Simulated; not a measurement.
Reactions of `[CH3][SnH2][SeH]`.

Isolated molecules relaxed with PBE0-D4/def2-TZVP; ΔE leaves out vibrations. CCSD(T)/CBS is the MP2 limit (def2-TZVPP, def2-QZVPP) plus CCSD(T) − MP2 in def2-TZVPP, frozen cores. This one scheme is used for every species. Double bonds are as drawn, so ΔE can hold a change between cis and trans. Functionals use def2-TZVPP. Elements past krypton have def2 core potentials. For Br, Ga, Se, Sn outer-core shells are correlated without core-valence functions, which leaves a few kJ/mol of doubt a bond. Scalar relativity is left out up to krypton. Each species was taken in one conformer, which may not be the lowest.

```csv
reaction,CCSD(T)/CBS(def2) (kJ/mol)
`[CH3][SnH2][SeH]` + `CS[Si]S` → `CS[Si]SC` + `[SeH][SnH3]`,72
`[CH3][SnH2][SeH]` + `[NH2][AlH][SiH2]S` → `[CH3][SnH2][SiH2]S` + `[NH2][AlH][SeH]`,?
`[CH3][SnH2][SeH]` + `[OH][GaH][OH]` → `[CH3][SnH3]` + `[OH][Ga]([OH])[SeH]`,?
`[CH3][SnH2][SeH]` + `C/C=C\F` → `C/C=C(\F)[SeH]` + `[CH3][SnH3]`,133
`[CH3][SnH2][SeH]` + `C=NC` → `C/N=C/[SeH]` + `[CH3][SnH3]`,116
`[CH3][SnH2][SeH]` + `CC(=N)O` → `COC(C)=N` + `[SeH][SnH3]`,81
`[CH3][SnH2][SeH]` + `C=CF` → `C=[C](F)[SnH2][CH3]` + H₂Se,104
`[CH3][SnH2][SeH]` + `BC=C` → `C=CB[SeH]` + `[CH3][SnH3]`,-5
`[CH3][SnH2][SeH]` + `N[SiH](Br)CF` → `N[SiH]([SeH])Br` + `[CH3][SnH2][CH2]F`,37
`[CH3][SnH2][SeH]` + `CCSCS` → `[SH][SnH2][SeH]` + `CCSCC`,?
```

Task: Fill in the missing values. (An estimate is asked.)

Result: Computed: `[CH3][SnH2][SeH]` + `[NH2][AlH][SiH2]S` → `[CH3][SnH2][SiH2]S` + `[NH2][AlH][SeH]`: -62.0 kJ/mol; `[CH3][SnH2][SeH]` + `[OH][GaH][OH]` → `[CH3][SnH3]` + `[OH][Ga]([OH])[SeH]`: -9.4 kJ/mol; `[CH3][SnH2][SeH]` + `CCSCS` → `[SH][SnH2][SeH]` + `CCSCC`: -88.8 kJ/mol.

Largest T1 diagnostic: 0.015, for `[OH][GaH][OH]`.

Wall-clock times of runs on species here (3 to 15 atoms): PBE0-D4/def2-TZVPP single point (27 runs), 0.56 to 6.5 s each on 2 to 4 threads; CCSD(T)/def2-TZVPP single point (27 runs), 1.4 s to 12 min each on 2 to 4 threads, plus one NVIDIA H100 GPU for 2 of the runs. They ran on various AMD EPYC, Arm Neoverse and Intel Xeon processors (where recorded). Some hosts and some GPUs were shared, and the program was a development build.
